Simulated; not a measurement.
Reactions of C3H10Si2, SMILES `C[Si]1([SiH3])CC1`.

Computed with an electronic-structure code on PBE0-D4/def2-TZVP structures; ΔE is electronic, products minus reactants. CCSD(T)/CBS is the MP2 limit (def2-TZVPP, def2-QZVPP) plus CCSD(T) − MP2 in def2-TZVPP, frozen cores. This one scheme is used for every species, atoms too. For atomizations the MP2-based limit and the directly extrapolated one differ by several kJ/mol either way, and by 10 to 25 for some Ge, Se and Sn compounds, so smaller differences from it don't rank the levels. Functionals use def2-TZVPP. Open shells (•) are unrestricted, without spin–orbit coupling. Spin–orbit coupling would lower the free atoms: a little for C, Si. Each species was taken in one conformer, which may not be the lowest.

```csv
reaction,r2SCAN-D4 (kcal/mol)
`C[Si]1([SiH3])CC1` → `C=C([SiH3])[SiH2]C`,-2.8
`C[Si]1([SiH3])CC1` → `C[SiH2]/C=C/[SiH3]`,-1.6
`C[Si]1([SiH3])CC1` + `[SiH3]S` → `CS[SiH3]` + `[SiH3][SiH]1CC1`,12.9
`C[Si]1([SiH3])CC1` → `[SiH3]C1C[SiH2]C1`,4.2
`C[Si]1([SiH3])CC1` + H₂O → `O[Si]1([SiH3])CC1` + CH₄,-21.0
`C[Si]1([SiH3])CC1` → `C[SiH]1C[SiH2]C1`,-30.6
`C[Si]1([SiH3])CC1` → 3 C• + 10 H• + 2 Si•,1288.0
`C[Si]1([SiH3])CC1` + `C=CN[SiH2]Cl` → `C=CN(C)[SiH2]Cl` + `[SiH3][SiH]1CC1`,15.6
`C[Si]1([SiH3])CC1` + NH₃ → `N[Si]1([SiH3])CC1` + CH₄,-11.1
`C[Si]1([SiH3])CC1` → `C=C(C)[SiH2][SiH3]`,4.8
```

Q: Give the CCSD(T)/CBS values in the same order. (An estimate is asked.)

A: The calculation gave: -7.5, -6.0, 12.8, 0.1, -19.7, -32.3, 1282.8, 14.9, -10.6, 1.4 kcal/mol.

Largest T1 diagnostic: 0.012, for `[SiH3][SiH]1CC1`.

Wall times of runs on species here (3 to 15 atoms): PBE0-D4/def2-TZVPP single point (16 runs), 0.2 to 9 s each on 2 to 4 threads; CCSD(T)/def2-TZVPP single point (16 runs), 0.3 s to 18 min each on 2 to 4 threads, plus one NVIDIA H100 GPU for one of the runs. They ran on various AMD EPYC, Arm Neoverse and Intel Xeon processors (where recorded). Some hosts and some GPUs were shared, and the program was a development build.
